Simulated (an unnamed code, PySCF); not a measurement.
C2H2N3, SMILES C1=NC=N[N]1 (connectivity only; charge and spin as stated), charge -1, multiplicity 1. Atoms are numbered in the order given.

```xyz
7

C      0.0000     1.0327     0.3225
N      0.0000     0.0000     1.1872
C      0.0000    -1.0327     0.3225
N      0.0000    -0.6773    -0.9611
N      0.0000     0.6773    -0.9611
H      0.0000     2.0794     0.6372
H      0.0000    -2.0794     0.6372
```
Charge -1, spin multiplicity 1.

Geometry optimised at PBE0-D3(BJ)/def2-SVPD. The spin state was assumed, not searched. The isomer is the one that the SMILES or the coordinates give; other isomers of the formula were not compared.

Estimates of the vertical detachment energy (IE) of the anion in eV. Rows of orbital energies are one-electron estimates, which approximate functionals can put far too low.

```json
[
 {"level": "−ε(HOMO), −ε(LUMO), M06-2X/def2-SVPD (PySCF)", "IE": "2.60"},
 {"level": "−ε(HOMO), −ε(LUMO), PBE/def2-SVPD (PySCF)", "IE": "0.10"},
 {"level": "ΔSCF, PBE0/def2-SVPD (unnamed code), final states of multiplicity 2", "IE": "___"},
 {"level": "ΔSCF, PBE/def2-SVPD (unnamed code), final states of multiplicity 2", "IE": "3.63"}
]
```

Q: Some entries are withheld; supply them. (Estimate from the structure and the level; the computed values follow.)

A: 
- ΔSCF, PBE0/def2-SVPD (unnamed code), final states of multiplicity 2, IE: 3.68

Q: What vertical singlet–triplet gap does ΔSCF give with PBE0/def2-SVPD (unnamed code) and with PBE/def2-SVPD (unnamed code)? (Estimate from the structure and the level; the computed values follow.)

A: 5.23 and 5.25 eV (triplet above singlet where positive).
